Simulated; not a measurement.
Ti+, configuration [Ar] 3d2 4s1 (the NIST ground configuration). Method: scalar-relativistic Kohn-Sham, SCAN, spin-polarised, spherical densities, finite nucleus; open shells are filled with parallel spins first; meta-GGA in the generalised Kohn-Sham scheme; Fermi nuclear charge, rms radius 3.5921 fm; computed with a radial shooting solver on a logarithmic mesh with Libxc functionals.

Normalised radial functions P(r) = r R(r), r in bohr:

r         3s down  3p down    4s up
0.006634   0.1285   0.0051   0.0406
0.007601   0.1438   0.0066   0.0454
0.008708   0.1603   0.0085   0.0506
0.009897   0.1769   0.0107   0.0558
0.01134    0.1955   0.0138   0.0617
0.01289    0.2138   0.0175   0.0675
0.01476    0.2337   0.0224   0.0737
0.01692    0.2537   0.0286   0.0800
0.01923    0.2718   0.0359   0.0857
0.02203    0.2896   0.0456   0.0914
0.02524    0.3049   0.0576   0.0961
0.02868    0.3156   0.0715   0.0995
0.03286    0.3217   0.0894   0.1014
0.03765    0.3204   0.1112   0.1009
0.04279    0.3107   0.1356   0.0978
0.04902    0.2892   0.1661   0.0910
0.05616    0.2543   0.2015   0.0798
0.06383    0.2075   0.2391   0.0650
0.07313    0.1420   0.2834   0.0442
0.08378    0.0599   0.3313   0.0181
0.09523   -0.0313   0.3778  -0.0108
0.1091    -0.1395   0.4261  -0.0450
0.125     -0.2539   0.4697  -0.0811
0.1421    -0.3599   0.5021  -0.1143
0.1628    -0.4610   0.5215  -0.1458
0.185     -0.5334   0.5203  -0.1678
0.2119    -0.5730   0.4918  -0.1789
0.2428    -0.5621   0.4292  -0.1733
0.276     -0.4968   0.3355  -0.1500
0.3162    -0.3650   0.1984  -0.1050
0.3622    -0.1727   0.0262  -0.0407
0.4117     0.0544  -0.1621   0.0341
0.4717     0.3225  -0.3761   0.1195
0.5404     0.5928  -0.5892   0.2011
0.6142     0.8188  -0.7693   0.2622
0.7036     0.9992  -0.9192   0.2979
0.8061     1.0975  -1.0110   0.2941
0.9162     1.1053  -1.0349   0.2490
1.05       1.0300  -0.9948   0.1581
1.203      0.8887  -0.8968   0.0312
1.367      0.7214  -0.7672  -0.1087
1.566      0.5362  -0.6098  -0.2737
1.794      0.3668  -0.4517  -0.4182
2.039      0.2347  -0.3185  -0.5304
2.336      0.1334  -0.2031  -0.6112
2.655      0.0706  -0.1227  -0.6400
3.042      0.0318  -0.0655  -0.6206
3.485      0.0127  -0.0317  -0.5590
3.961      0.0044  -0.0139  -0.4673
4.538      0.0011  -0.0047  -0.3537
5.199      0.0002  -0.0013  -0.2427
5.909      0.0000  -0.0004  -0.1547
6.77       0.0000  -0.0001  -0.0852
7.756      0.0000  0.0000  -0.0413
8.815      0.0000  0.0000  -0.0184
10.1       0.0000  0.0000  -0.0067

3s down: eigenvalue -70.780 eV, 2 radial nodes at r = 0.0913, 0.400 bohr, <r> = 1.01 bohr, 90 % of the charge inside 1.51 bohr. 3p down: eigenvalue -45.889 eV, 1 radial node at r = 0.369 bohr, <r> = 1.08 bohr, 90 % of the charge inside 1.67 bohr. 4s up: eigenvalue -11.219 eV, 3 radial nodes at r = 0.0910, 0.389, 1.24 bohr, <r> = 3.11 bohr, 90 % of the charge inside 4.57 bohr.

Empty levels of this run are not shown, since the potential may be unsettled where no density lies.

Cost: the run behind this needed 0.33 s of wall time on one thread (processor not recorded).
